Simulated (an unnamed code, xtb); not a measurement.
## ClFSi3: which of two structures lies lower

We compare X, a singlet given by its coordinates, with Y, a singlet given by its coordinates. Both are isolated molecules in the gas phase, relaxed with BLYP-D3(BJ)/def2-SVP.

X (Å):

```xyz
5

Cl   -0.0766   -0.5811   -0.8868
F    -0.3595    1.3716    1.2882
Si   -1.3952    0.5391    0.3281
Si   -3.6042    0.5508    0.4513
Si   -2.9524   -1.5862    0.0250
```

Close contacts (Å): Cl1–Si3 2.11, F2–Si3 1.64, Si3–Si4 2.21, Si3–Si5 2.65, Si4–Si5 2.27.

Y (Å):

```yaml
atoms:
  - { symbol: Cl, position_ang: [-0.8351, 0.2330, 2.3582] }
  - { symbol: F, position_ang: [1.0091, 2.8884, -2.1112] }
  - { symbol: Si, position_ang: [0.0782, 1.7461, -1.3906] }
  - { symbol: Si, position_ang: [-1.4790, 0.0474, -1.7829] }
  - { symbol: Si, position_ang: [-0.6562, 0.6957, 0.3296] }
```

Close contacts (Å): Cl1–Si5 2.09, F2–Si3 1.64, Si3–Si4 2.34, Si3–Si5 2.15, Si4–Si5 2.36.

**Question.** Which of the two would you expect CCSD(T)/def2-SVP + ΔMP2/def2-TZVPP electronic energies to favour?

**Answer.** Structure Y; the calculation gives E(Y) − E(X) = −11.9 kJ/mol.

How the difference moves with the method:

```
                             level              geometry  E(Y) − E(X) (kJ/mol)  departure from the last row (kJ/mol)  job, with rough time for the two
              BLYP-D3(BJ)/def2-SVP  BLYP-D3(BJ)/def2-SVP                   −11.2                                  +0.7                optimisation, 98 s
                       HF/def2-SVP  BLYP-D3(BJ)/def2-SVP                   −25.2                                 −13.3           part of the CCSD(T) run
                      MP2/def2-SVP  BLYP-D3(BJ)/def2-SVP                   −17.8                                  −5.9           part of the CCSD(T) run
                  CCSD(T)/def2-SVP  BLYP-D3(BJ)/def2-SVP                   −12.1                                  −0.2                      single point
CCSD(T)/def2-SVP + ΔMP2/def2-TZVPP  BLYP-D3(BJ)/def2-SVP                   −11.9                                                      single point, 63 s
```

The levels shown agree on the order. The largest departure from CCSD(T)/def2-SVP + ΔMP2/def2-TZVPP is that of HF/def2-SVP, 13.3 kJ/mol. Levels run at GFN2-xTB geometries aren't shown. The last row adds to CCSD(T) the change of the MP2 difference between the two basis sets, here +0.2 kJ/mol.

With harmonic frequencies from BLYP-D3(BJ)/def2-SVP (ideal gas, rigid rotor, one conformer each, 298.15 K, 1 atm): the zero-point term adds +1.1 kJ/mol; ΔH is −11.2 and ΔG −10.2 kJ/mol.

The T1 diagnostic of structure X is large, so the coupled-cluster value is less sure. The correlated steps freeze 21 core orbitals. Mirror images aren't counted in ΔG. Programs: unnamed code; the last row on 1 thread of AMD EPYC (Zen 3) on a shared host.

Time and hardware: 12 timed runs behind this (inputs of 5 atoms) took 0.77 to 95 s of wall time each (median 17 s), on one thread of AMD EPYC (Zen 3). The machines were shared with other jobs. The unnamed code was a development build.
